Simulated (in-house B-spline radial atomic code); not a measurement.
B3LYP (VWN-RPA) excitations of the radon ion Rn⁶⁺

Method: B3LYP (VWN-RPA). Computed with a B-spline radial code for spherical atoms: linear response of the closed shell [Xe] 4f14 5d10 6s2 with the functional's adiabatic kernel; scalar-relativistic (spin-free one-electron X2C), finite nucleus, no spin-orbit coupling, no double excitations, S, P, D and F terms only; shells from n = 4 respond. Only terms of natural parity with L up to 3 were computed.

Spin-orbit coupling is strong here, so these LS terms don't match observed levels.

Command:
```bash
python run_td.py task.json out
```
Settings (radii: box in bohr, nucleus in fm):
```
Z                        86
electrons                80
configuration            [Xe] 4f14 5d10 6s2
hamiltonian              x2c
method                   b3lyp
box_radius               14.35
rms_radius               5.6915
intervals                69
```

Run time, properties included: 6.3 s on 1 thread of Arm Neoverse N1, with other jobs on the host.

The lowest states, in the order of their Tamm-Dancoff energies; the method's threshold (minus the highest occupied level) is 86.20 eV. Labels give the largest channel, * marks a mixed state, and oscillator strengths are full-response dipole values. Semilocal kernels can invert the small singlet-triplet splittings of Rydberg terms. Energies in eV:

```csv
state,full response,Tamm-Dancoff,oscillator strength
6s → 6p 3P,?,?,-
6s → 6p 1P,20.835,21.360,1.71
6s → 5f 3F,36.77,36.82,-
6s → 5f 1F,?,?,-
6s → 6d 3D,38.86,38.87,-
6s → 6d 1D,39.97,39.99,-
6s → 7s 3S,43.25,43.26,-
6s → 7s 1S,44.16,44.20,-
5d → 6p 3P,48.29,48.32,-
5d → 6p 3F,48.61,48.63,-
```

(1) Where does 6s → 5f 1F lie?

(2) Where does 6s → 6p 3P lie?

(3) How large is the singlet-triplet splitting of 6s → 6p (P terms) in Tamm-Dancoff?

(4) What polarisabilities and dispersion coefficient does the method give?

Results:

(1) At 38.22 eV in full response, 38.24 eV in Tamm-Dancoff.

(2) At 17.038 eV in full response, 17.118 eV in Tamm-Dancoff.

(3) 4.24 eV, from the unrounded values.

(4) Dipole 4.7 bohr³, quadrupole 7.848 bohr⁵, C6 21.45 hartree·bohr⁶ for two such species.
